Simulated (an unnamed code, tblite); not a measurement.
Removing and adding an electron: (ClGaNMe)3 ring (C₃H₉Cl₃Ga₃N₃). Charge 0, multiplicity 1. Geometry: PBE-D4/def2-SVP. The unnamed code, gas phase; energy differences of separate SCF runs; the oxidised species was run as a doublet alone; the reduced species was run as a doublet alone.

```xyz
21

Ga    0.086   -1.388    1.187
Cl    0.291   -3.075    2.528
N     0.981    0.176    1.565
C     1.755    0.318    2.806
Ga    0.896    1.556    0.347
Cl    2.074    3.340    0.686
N    -0.098    1.414   -1.198
C    -0.179    2.535   -2.144
Ga   -0.978   -0.169   -1.535
Cl   -2.032   -0.414   -3.410
N    -0.917   -1.575   -0.347
C    -1.646   -2.821   -0.621
H     1.153    0.768    3.627
H     2.117   -0.666    3.168
H     2.642    0.969    2.657
H     0.764    3.121   -2.158
H    -0.366    2.175   -3.177
H    -1.000    3.241   -1.889
H    -1.126   -3.697   -0.180
H    -1.740   -3.001   -1.712
H    -2.676   -2.807   -0.201
```

The xTB rows come from tblite. Single mean-field runs in def2-TZVP are fitted with def2-universal-jkfit.

(1) Estimate orbital energies and vertical ionisation energies and electron affinities at: GFN1-xTB; GFN2-xTB; PBE-D4/def2-TZVP; PBE0-D4/def2-TZVP; r2SCAN0-D4/def2-TZVP.

Results:

(1) 
| level | −HOMO (eV) | vertical IE (eV) | −LUMO (eV) | vertical EA (eV) | HOMO–LUMO gap (eV) | IE − EA (eV) | remarks |
| --- | --- | --- | --- | --- | --- | --- | --- |
| GFN1-xTB | 10.04 | 12.14 | 6.45 | 4.53 | 3.58 | 7.61 | – |
| GFN2-xTB | 10.53 | 12.66 | 8.60 | 6.64 | 1.93 | 6.02 | – |
| PBE-D4/def2-TZVP | 5.94 | – | 2.46 | 0.60 | 3.48 | – | HOMO above zero (-1 doublet) |
| PBE0-D4/def2-TZVP | 7.21 | 8.63 | 1.56 | 0.30 | 5.65 | 8.32 | HOMO above zero (-1 doublet) |
| r2SCAN0-D4/def2-TZVP | 7.40 | 8.68 | 1.44 | 0.25 | 5.95 | 8.43 | HOMO above zero (-1 doublet) |

Run but left out: PBE-D4/def2-TZVP (charge +1 doublet: an occupied level 0.18 eV above an empty one).   A HOMO above zero means that the electron is unbound at that level or that self-interaction error raises the level; the energy of removing that electron tells which. Raw xTB energy differences between charge states are shifted by several eV; the methods need an empirical correction for them. Sets without diffuse functions give affinities that are too small.

Wall times with 21 atoms in the input: PBE-D4/def2-TZVP single point in the unnamed code (2 runs), 9.5 to 11 s each on one NVIDIA H100 GPU, with 2 threads; r2SCAN0-D4/def2-TZVP single point in the unnamed code (3 runs), 9 to 37 s each on one NVIDIA H100 GPU, with 2 threads; PBE0-D4/def2-TZVP single point in the unnamed code (3 runs), 12 to 25 s each on one NVIDIA H100 GPU, with 2 threads. They ran on 2 threads of AMD EPYC 7R13, plus one NVIDIA H100 GPU. The times give a sense of scale, and aren't a controlled comparison. The hosts and some GPUs were shared, and the unnamed code was a development build.
